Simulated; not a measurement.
Ni1.5+, 26.5 electrons, occupied as [Ar] 3d(up 4.5, down 4) (fractional occupations, a model configuration).

All-electron calculation, scalar-relativistic Kohn-Sham, PBE, spin-polarised, spherical densities, point nucleus. Program: a radial shooting solver on a logarithmic mesh with Libxc functionals.

Energy parts (eV):
| part | energy |
|---|---|
| total | -41361.417 |
| kinetic | 41936.044 |
| electron-nucleus | -98982.731 |
| Hartree | 17401.954 |
| exchange-correlation | -1716.685 |

Orbitals (lengths in bohr, moments of r in powers of bohr):
orbital  occ.  eigenvalue (eV)     <r^2>      <r>       <r^4>
1s down     1        -8223.277  0.003935  0.05409  0.00003983
1s up       1        -8223.276  0.003935  0.05409  0.00003983
2s up       1        -992.3317   0.07080   0.2449    0.008727
2s down     1        -992.0649   0.07078   0.2449    0.008720
2p up       3        -855.2124   0.05690   0.2153    0.006559
2p down     3        -855.0118   0.05687   0.2153    0.006552
3s up       1        -122.3126    0.6371   0.7424      0.6632
3s down     1        -121.7629    0.6377   0.7427      0.6648
3p up       3         -82.7418    0.7236   0.7824      0.9306
3p down     3         -82.2029    0.7248   0.7830      0.9347
3d up     4.5         -20.4389     1.368    1.012       5.211
3d down     4         -19.9525     1.391    1.019       5.442

The highest occupied level is 3d down at -19.952 eV. The density falls to 0.001 e/bohr^3 at r = 3.16 bohr. Summed over all electrons, <r^2> = 17.83 bohr^2, which gives a Langevin (diamagnetic) susceptibility term of -14.1 x 10^-6 cm^3/mol.

Run time: the run behind this needed 0.23 s of wall time on one thread (processor not recorded).
